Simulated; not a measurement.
Results of a calculation; reference values are marked as such.
Fr, configuration [Rn] 7s1 (the NIST ground configuration).

Code: a radial shooting solver on a logarithmic mesh with Libxc functionals. Model: Dirac Kohn-Sham, PBE, spin-unpolarised, spherical densities, point nucleus.

Energy parts (hartree):
total: -24328.7531
kinetic: 29030.8105
electron-nucleus: -62148.1382
Hartree: 9221.5836
exchange-correlation: -433.0090

Orbitals (lengths in bohr, moments of r in powers of bohr; r(max) is where P^2 peaks):
[
 {"orbital": "1s1/2", "occ.": "2", "eigenvalue (hartree)": "-3719.452", "r(max)": "0.008939", "small-component weight": "1.12e-01"},
 {"orbital": "2s1/2", "occ.": "2", "eigenvalue (hartree)": "-679.7088", "r(max)": "0.05273", "small-component weight": "2.61e-02"},
 {"orbital": "2p1/2", "occ.": "2", "eigenvalue (hartree)": "-654.0460", "r(max)": "0.03815", "small-component weight": "2.62e-02"},
 {"orbital": "2p3/2", "occ.": "4", "eigenvalue (hartree)": "-547.0967", "r(max)": "0.04646", "small-component weight": "2.26e-02"},
 {"orbital": "3s1/2", "occ.": "2", "eigenvalue (hartree)": "-167.6222", "r(max)": "0.1485", "small-component weight": "8.88e-03"},
 {"orbital": "3p1/2", "occ.": "2", "eigenvalue (hartree)": "-156.0161", "r(max)": "0.1380", "small-component weight": "8.83e-03"},
 {"orbital": "3p3/2", "occ.": "4", "eigenvalue (hartree)": "-131.7470", "r(max)": "0.1546", "small-component weight": "7.78e-03"},
 {"orbital": "3d3/2", "occ.": "4", "eigenvalue (hartree)": "-113.0608", "r(max)": "0.1195", "small-component weight": "7.67e-03"},
 {"orbital": "3d5/2", "occ.": "6", "eigenvalue (hartree)": "-108.0063", "r(max)": "0.1239", "small-component weight": "7.40e-03"},
 {"orbital": "4s1/2", "occ.": "2", "eigenvalue (hartree)": "-40.54303", "r(max)": "0.3321", "small-component weight": "3.14e-03"},
 {"orbital": "4p1/2", "occ.": "2", "eigenvalue (hartree)": "-35.41437", "r(max)": "0.3287", "small-component weight": "3.04e-03"},
 {"orbital": "4p3/2", "occ.": "4", "eigenvalue (hartree)": "-29.27518", "r(max)": "0.3617", "small-component weight": "2.64e-03"},
 {"orbital": "4d3/2", "occ.": "4", "eigenvalue (hartree)": "-21.01910", "r(max)": "0.3509", "small-component weight": "2.43e-03"},
 {"orbital": "4d5/2", "occ.": "6", "eigenvalue (hartree)": "-19.87748", "r(max)": "0.3606", "small-component weight": "2.33e-03"},
 {"orbital": "4f5/2", "occ.": "6", "eigenvalue (hartree)": "-9.08571", "r(max)": "0.3122", "small-component weight": "1.98e-03"},
 {"orbital": "4f7/2", "occ.": "8", "eigenvalue (hartree)": "-8.80575", "r(max)": "0.3165", "small-component weight": "1.94e-03"},
 {"orbital": "5s1/2", "occ.": "2", "eigenvalue (hartree)": "-8.11215", "r(max)": "0.7049", "small-component weight": "9.32e-04"},
 {"orbital": "5p1/2", "occ.": "2", "eigenvalue (hartree)": "-6.23201", "r(max)": "0.7314", "small-component weight": "8.42e-04"},
 {"orbital": "5p3/2", "occ.": "4", "eigenvalue (hartree)": "-4.91740", "r(max)": "0.8045", "small-component weight": "7.10e-04"},
 {"orbital": "5d3/2", "occ.": "4", "eigenvalue (hartree)": "-2.21226", "r(max)": "0.8934", "small-component weight": "5.23e-04"},
 {"orbital": "5d5/2", "occ.": "6", "eigenvalue (hartree)": "-2.02992", "r(max)": "0.9194", "small-component weight": "4.94e-04"},
 {"orbital": "6s1/2", "occ.": "2", "eigenvalue (hartree)": "-1.03831", "r(max)": "1.583", "small-component weight": "1.92e-04"},
 {"orbital": "6p1/2", "occ.": "2", "eigenvalue (hartree)": "-0.57155", "r(max)": "1.780", "small-component weight": "1.40e-04"},
 {"orbital": "6p3/2", "occ.": "4", "eigenvalue (hartree)": "-0.40436", "r(max)": "2.008", "small-component weight": "1.06e-04"},
 {"orbital": "7s1/2", "occ.": "1", "eigenvalue (hartree)": "-0.07982", "r(max)": "4.607", "small-component weight": "1.74e-05"}
]

The highest occupied level is 7s1/2 at -2.172 eV. The density falls to 0.001 e/bohr^3 at r = 4.91 bohr.

Time and hardware: the run behind this took 0.22 s on one thread (processor not recorded).
